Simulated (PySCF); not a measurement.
# Telling isomers of C₅H₉FO₂Si₂ apart by NMR

One averaged value for each set of equivalent atoms, in vacuum, a single conformation, no relativistic terms. GIAO PBE0/pcSseg-1 shieldings; structure optimised with GFN2-xTB; PySCF 2.14.

Chemical shifts δ = σref − σ; 1H and 13C against TMS, all at this level. Splittings of carbon signals by F and P are missing where no couplings were computed. Where no couplings were computed, multiplicities follow the n + 1 count of equivalent neighbours, and m marks all less simple cases (inequivalent or close neighbours, rings, F or P nearby). Shifts are as computed. Against solution values, carbons near 30 ppm lie about +3 ppm off and those near 130 ppm about +5 ppm. Of 1309 compounds with measured shifts, 239 miss one by over three times the rms of a fit or turn the order of signals round; such compounds aren't used in these exercises.

(1) Tabulate the signals of `COC(=O)[C@@H]([SiH3])C#C[SiH2]F`, `C[SiH2][C@H](F)C#C[SiH2]OC=O`, `CC(=O)O[Si@H]1[SiH2]C(F)=C1C` and their relative energies.

(2) What is the quickest way to tell C[SiH2][C@H](F)C#C[SiH2]OC=O from CC(=O)O[Si@H]1[SiH2]C(F)=C1C?

(3) What is the quickest way to tell COC(=O)[C@@H]([SiH3])C#C[SiH2]F from CC(=O)O[Si@H]1[SiH2]C(F)=C1C?

(4) What is the quickest way to tell COC(=O)[C@@H]([SiH3])C#C[SiH2]F from C[SiH2][C@H](F)C#C[SiH2]OC=O?

Results:

(1) 
```json
{"SMILES": "COC(=O)[C@@H]([SiH3])C#C[SiH2]F", "carbon types": "3×C 1×CH 1×CH3", "δC": "178.2, 111.4, 88.9, 54.5, 26.2", "δH": "5.22 (m, 1H), 5.19 (m, 1H), 4.17 (d, 3H), 3.90 (s, 3H), 3.47 (q, 1H)", "E rel. (kcal/mol)": "17.5"}
{"SMILES": "C[SiH2][C@H](F)C#C[SiH2]OC=O", "carbon types": "2×C 2×CH 1×CH3", "δC": "164.7, 113.7, 97.5, 80.4, -8.6", "δH": "8.10 (s, 1H), 5.48 (m, 1H), 5.36 (m, 1H), 5.32 (m, 1H), 4.45 (m, 1H), 4.33 (m, 1H), 0.25 (m, 3H)", "E rel. (kcal/mol)": "31.4"}
{"SMILES": "CC(=O)O[Si@H]1[SiH2]C(F)=C1C", "carbon types": "3×C 2×CH3", "δC": "183.8, 180.0, 157.2, 23.4, 15.8", "δH": "5.54 (m, 1H), 4.81 (m, 1H), 4.78 (m, 1H), 2.20 (s, 3H), 2.09 (s, 3H)", "E rel. (kcal/mol)": "0.0"}
```

Energies are electronic energies at PBE0/pcSseg-1 on these geometries, without zero-point or thermal terms, each for the one conformer computed, which needn't be the lowest.

(2) Both give the same number of carbon signals, but DEPT or the intensities differ. The first has a carbonyl carbon (CH) at 164.7 ppm, the second a fully substituted alkene carbon (C) at 183.8 ppm. In the proton spectra the most deshielded non-exchanging signals are 8.10 (s, 1H) and 5.54 (m, 1H).

(3) Both give the same number of carbon signals, but DEPT or the intensities differ. The first has an alkyne carbon (C) at 88.9 ppm, the second an allylic methyl carbon (CH3) at 15.8 ppm. Their most deshielded carbons lie at 178.2 and 183.8 ppm.

(4) Both give the same number of carbon signals, but DEPT or the intensities differ. The first has an ester carbonyl carbon (C) at 178.2 ppm, the second a carbonyl carbon (CH) at 164.7 ppm. In the proton spectra the most deshielded non-exchanging signals are 5.22 (m, 1H) and 8.10 (s, 1H).

Run times: 3 timed runs behind this (PBE0/pcSseg-1 NMR shielding; inputs of 19 atoms) needed 59 s to 1.9 min of wall time each, on one thread of Arm Neoverse N1 or Arm Neoverse V1. The hosts were shared, so the times are rough.
